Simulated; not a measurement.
The numbers below are computed, except where a source is named.
Species: the calcium ion Ca+. Configuration: [Ne] 3s1 3p6 4s2 (not the ground configuration). Code: a radial shooting solver on a logarithmic mesh with Libxc functionals. Model: non-relativistic Kohn-Sham, SOGGA, spin-unpolarised, spherical densities, point nucleus.

Normalised radial functions P(r) = r R(r), r in bohr:

```
   r/bohr * 2p, o 3p, + 4s (the largest magnitude, 1.69, reaches the edge; | marks zero, & curves that meet)
 0.004895                             &
 0.006374                             &+
   0.0083                             &+
  0.01081                             &+
  0.01407                             o&
  0.01832                             o&
  0.02386                             |&*
  0.03132                             |o+*
  0.04078                             | & *
   0.0531                             | &    *
  0.06915                             |+ o      *
  0.09004                             +    o        *
   0.1172                            +|     o           *
   0.1527                           + |      o               *
   0.1988                          +  |       o                 *
   0.2589                          +  |      o                   *
   0.3398                           + |   o                    *
   0.4424                            o+                  *
   0.5761                      o      |  +        *
   0.7501                o            |    +*
   0.9768             o               | * +
    1.272               o             |&
    1.656                   o      +  *
    2.157                     + o     *
    2.808                   +       o *
    3.686                    +       o*
    4.799                        +    &
    6.249                           + &
    8.138                            +&
     10.6                             &
```

2p: eigenvalue -351.76 eV, 0 radial nodes, <r> = 0.329 bohr, 90 % of the charge inside 0.542 bohr. 3p: eigenvalue -41.989 eV, 1 radial node at r = 0.420 bohr, <r> = 1.22 bohr, 90 % of the charge inside 1.87 bohr. 4s: eigenvalue -10.799 eV, 3 radial nodes at r = 0.102, 0.440, 1.38 bohr, <r> = 3.29 bohr, 90 % of the charge inside 4.79 bohr.

Cost: the run behind this took 0.09 s (wall time) on one thread (processor not recorded).
